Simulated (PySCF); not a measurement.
Choosing a molecule for a target property.

Each SMILES stands for a single optimised conformer of the isolated species, non-relativistic unless stated. Electronic properties by PySCF.

The conformers computed, where there is a choice (atom-mapped SMILES and torsion angles):
- `[CH3:1][C:2]([CH3:3])([F:4])[CH2:5][C:6]([F:7])=[C:8]([F:9])[F:10]`: C1–C2–C5–C6 58°, C2–C5–C6–F7 -81°
- `[F:1][C:2]([F:3])([F:4])[CH2:5][C:6]1([F:7])[CH2:8][CH2:9][CH2:10]1`: F1–C2–C5–C6 -61°, C2–C5–C6–F7 60°
- `[CH3:1]/[C:2](=[CH:3]/[CH2:4][F:5])[CH2:6][C:7]([F:8])([F:9])[F:10]`: C2–C3–C4–F5 47°, C1–C2–C6–C7 -87°, C2–C6–C7–F8 59°

The conformers of `FC(F)C1[C@@H](F)CC[C@@H]1F` aren't listed.

(1) Wanted: HOMO energy above -9 eV (B3LYP/def2-SVPD) and lowest triplet excitation (Tamm–Dancoff) below 4.2 eV (TDA B3LYP/def2-SVPD), at PBE0-D3(BJ)/def2-SVP geometries. Which candidate meets both?
A. `[GeH4]`
B. `CC(C)(F)CC(F)=C(F)F`
C. `FC(F)C1[C@@H](F)CC[C@@H]1F`
D. `FC(F)(C/C(C)=C\CF)F`
E. `FC(F)(F)CC1(F)CCC1`

(2) Wanted: dipole moment below 2.7 D (B3LYP/def2-SVPD) and electronic spatial extent ⟨r²⟩ about the centre of nuclear charge above 1500 bohr² (B3LYP/def2-SVPD), at PBE0-D3(BJ)/def2-SVP geometries. Which candidate meets both?
A. `[GeH4]`
B. `C1(F)(CC(F)(F)F)CCC1`
C. `CC(C)(F)CC(F)=C(F)F`
D. `C/C(=C/CF)CC(F)(F)F`

(3) Wanted: static isotropic polarisability between 50 au and 75 au (B3LYP/def2-SVPD) and vertical ionisation energy above 11.1 eV (ΔSCF B3LYP/def2-SVPD), at PBE0-D3(BJ)/def2-SVP geometries. Which candidate meets both?
A. `FC(F)C1[C@@H](F)CC[C@@H]1F`
B. `[GeH4]`
C. `FC(F)(F)CC1(F)CCC1`
D. `CC(C)(F)CC(F)=C(F)F`

Answers

(1) D. Computed values:
| species | HOMO energy | lowest triplet excitation (Tamm–Dancoff) |
| --- | --- | --- |
| [GeH4] | -9.42 eV | 7.82 eV |
| FC(F)C1[C@@H](F)CC[C@@H]1F | -9.11 eV | 8.13 eV |
| FC(F)(F)CC1(F)CCC1 | -8.81 eV | 8.00 eV |
| FC(F)(C/C(C)=C\CF)F | -7.38 eV | 4.01 eV |
| CC(C)(F)CC(F)=C(F)F | -7.03 eV | 4.44 eV |

(2) D. Computed values:
```
             species  dipole moment  electronic spatial extent ⟨r²⟩ about the centre of nuclear charge
              [GeH4]         0.00 D                                                           80 bohr²
 C/C(=C/CF)CC(F)(F)F         2.38 D                                                         1524 bohr²
 CC(C)(F)CC(F)=C(F)F         2.97 D                                                         1583 bohr²
C1(F)(CC(F)(F)F)CCC1         3.36 D                                                         1451 bohr²
```

(3) A. Computed values:
| species | static isotropic polarisability | vertical ionisation energy |
| --- | --- | --- |
| [GeH4] | 35.4 au | 12.18 eV |
| FC(F)C1[C@@H](F)CC[C@@H]1F | 70.6 au | 11.17 eV |
| FC(F)(F)CC1(F)CCC1 | 72.3 au | 10.99 eV |
| CC(C)(F)CC(F)=C(F)F | 77.0 au | 9.43 eV |

Run times: 5 timed runs behind this (TDDFT B3LYP/def2-SVPD; inputs of 5 to 18 atoms) took 2.6 s to 9.3 min of wall time each (median 5.5 min), on one thread of various Arm Neoverse and Intel Xeon processors (where recorded). Some hosts were shared with other jobs, which can slow a run.
